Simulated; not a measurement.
Values are calculated unless marked as measured or tabulated.
Gd, configuration [Xe] 4f7 5d1 6s2.

Code: a radial shooting solver on a logarithmic mesh with Libxc functionals. Model: Dirac Kohn-Sham, PBE, spin-unpolarised, spherical densities, finite nucleus; open shells are shared between the two j in proportion to 2j + 1; Fermi nuclear charge, rms radius 5.1569 fm.

Energy parts (hartree):
part                       energy
total                 -11279.2279
kinetic                12297.8224
electron-nucleus      -27706.2824
Hartree                 4379.0110
exchange-correlation    -249.7789

Orbitals (lengths in bohr, moments of r in powers of bohr; r(max) is where P^2 peaks):
\begin{tabular}{lrrr}
orbital & occ. & eigenvalue (hartree) & r(max) \\ \hline
1s1/2 & 2 & -1839.023 & 0.01392 \\
2s1/2 & 2 & -303.5030 & 0.07917 \\
2p1/2 & 2 & -288.2091 & 0.05981 \\
2p3/2 & 4 & -262.6376 & 0.06564 \\
3s1/2 & 2 & -67.28378 & 0.2245 \\
3p1/2 & 2 & -60.65169 & 0.2117 \\
3p3/2 & 4 & -55.40608 & 0.2240 \\
3d3/2 & 4 & -43.94788 & 0.1780 \\
3d5/2 & 6 & -42.80508 & 0.1815 \\
4s1/2 & 2 & -13.55279 & 0.5160 \\
4p1/2 & 2 & -10.96977 & 0.5203 \\
4p3/2 & 4 & -9.80229 & 0.5464 \\
4d3/2 & 4 & -5.54551 & 0.5542 \\
4d5/2 & 6 & -5.33440 & 0.5626 \\
4f5/2 & 3 & -0.33464 & 0.5644 \\
4f7/2 & 4 & -0.30688 & 0.5692 \\
5s1/2 & 2 & -1.82450 & 1.197 \\
5p1/2 & 2 & -1.11434 & 1.303 \\
5p3/2 & 4 & -0.95457 & 1.379 \\
5d3/2 & 0.4 & -0.09907 & 1.930 \\
5d5/2 & 0.6 & -0.08925 & 1.983 \\
6s1/2 & 2 & -0.15162 & 3.395 \\
\end{tabular}

The highest occupied level is 5d5/2 at -2.428 eV. The electron density at the nucleus is 6.285e+05 e/bohr^3. The density falls to 0.001 e/bohr^3 at r = 5.24 bohr. For comparison, the ionisation energy in NIST's Atomic Spectra Database is 6.150 eV (measured). In exact Kohn-Sham theory the highest level is minus the ionisation energy, but local and semilocal functionals leave it too shallow, through self-interaction and a potential that decays too fast; potentials with the right tail come closer. Summed over all electrons, <r^2> = 82.81 bohr^2, which gives a Langevin (diamagnetic) susceptibility term of -65.6 x 10^-6 cm^3/mol.

Beside tabulated values, note that spin-unpolarised runs miss the spin-polarisation part of the exchange energy of open shells.

Run time: the calculation behind this took 0.22 s on one thread (processor not recorded).
